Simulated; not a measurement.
CH7BN2O can be A, `COB(N)N`, or B, `NB(N)CO`.

Gas-phase electronic energies from the program, PBE0-D4/def2-TZVP geometries. CCSD(T)/CBS is the MP2 limit (def2-TZVPP, def2-QZVPP) plus CCSD(T) − MP2 in def2-TZVPP, frozen cores. Functionals use def2-TZVPP. B3LYP here is the variant with VWN-RPA as its local correlation; programs differ in this. One conformer a species, not always the lowest.

Which isomer does CCSD(T)/CBS put lower? Give the gap. (Estimate.)

The calculation gave: A, by 25.3 kcal/mol.

Give E(B) − E(A) in kcal/mol with r2SCAN-D4, B3LYP, MP2/def2-TZVPP, HF/def2-TZVPP, ωB97M-V, B3LYP-D4, B2PLYP. (Best estimate.)

The program gave: r2SCAN-D4 25.6, B3LYP 25.9, MP2/def2-TZVPP 25.7, HF/def2-TZVPP 29.5, ωB97M-V 25.2, B3LYP-D4 25.8, B2PLYP 26.0. None reverses the order clearly.

Does the order hold for the free energy at 298.15 K (harmonic terms from PBE0-D4)? (An estimate is asked.)

The calculation gave: Yes: G(B) − G(A) = +26.0 kcal/mol, for one conformer each.

Largest T1 diagnostic: 0.011.

From PBE to PBE0 (25 % exact exchange), in def2-TZVPP and without D4, E(B) − E(A) moves by +1.2 kcal/mol. In def2-TZVPP, CCSD(T) changes the Hartree–Fock value by −4.1 kcal/mol (the triples alone add −0.5 kcal/mol) and MP2 changes it by −3.8 kcal/mol.

Wall-clock times of runs on species here (12 atoms): PBE0-D4/def2-TZVPP single point (2 runs), 1.9 to 2.7 s each; CCSD(T)/def2-TZVPP single point (2 runs), 2.3 to 2.9 min each. They ran on 4 threads of Arm Neoverse V1 or Arm Neoverse V2. The hosts were shared, so the times are rough. The program was a development build.
